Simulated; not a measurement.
Reaction (formal exchange of groups at the In–Al bond): `[CH3][Al]([CH3])[InH2]` + `O/C=C(/S)Cl` → `O/C=[C](\S)[InH2]` + `[CH3][Al]([CH3])[Cl]`

Calculated with an electronic-structure code (gas phase, PBE0-D4/def2-TZVP geometries, no zero-point term in ΔE). CCSD(T)/CBS adds triple-zeta CCSD(T) − MP2 to the extrapolated MP2 energy (def2 sets, frozen cores). Double bonds are as drawn, so ΔE can hold a change between cis and trans. DFT in def2-TZVPP. HSE06 is defined as in plane-wave codes. Elements past krypton have def2 core potentials. For In outer-core shells are correlated without core-valence functions, which leaves a few kJ/mol of doubt a bond. One conformer a species, not always the lowest.

| level | ΔE (kJ/mol) | difference from CCSD(T)/CBS |
| --- | --- | --- |
| LDA (SPW92) | -181.4 | 28.0 |
| r2SCANh-D4 | -204.6 | 4.8 |
| HSE06-D4 | -193.2 | 16.2 |
| CAM-B3LYP-D4 | -204.7 | 4.7 |
| ωB97M-V | -207.2 | 2.2 |
| PBE | -183.1 | 26.3 |
| BLYP | -189.8 | 19.6 |
| r2SCAN | -203.3 | 6.1 |
| BHLYP | -206.5 | 2.9 |
| RPA@PBE/def2-TZVPP | -203.4 | 6.0 |
| HF/def2-SVP | -223.9 | -14.5 |
| MP2/def2-TZVPP | -220.4 | -11.0 |
| CCSD(T)/def2-TZVPP | -209.9 | -0.5 |
| SCS-MP2/def2-QZVPP | -215.1 | -5.7 |
| HF/CBS(def2) | -216.2 | -6.8 |
| CCSD/CBS(def2) | -209.4 | 0.0 |
| CCSD(T)/CBS | -209.4 | 0 |

Largest T1 diagnostic among the species: 0.015.

From PBE to PBE0 (25 % exact exchange), in def2-TZVPP and without D4, ΔE moves by −8.8 kJ/mol. Leaving LDA and LC-ωPBE aside and taking each functional with its dispersion term where it has one, the values, not all of them listed here, spread over 25.2 kJ/mol, from BHLYP-D4 to revPBE-D4.

CCSD(T)/CBS has its own doubt, a few kJ/mol and more with outer-core shells, so smaller differences from it don't rank the levels.

Wall times of runs on species here (8 to 12 atoms): revPBE-D4/def2-TZVPP single point (4 runs), 1 to 3.1 s each; PBE0-D4/def2-TZVPP single point (4 runs), 1.4 to 5 s each; B97M-V/def2-TZVPP single point (4 runs), 3.6 to 14 s each; PBE0-D4/def2-TZVP vibrational analysis (4 runs), 74 s to 3.5 min each. They ran on 2 to 4 threads of various AMD EPYC and Intel Xeon processors (where recorded). Some hosts were shared with other jobs. The program was a development build.
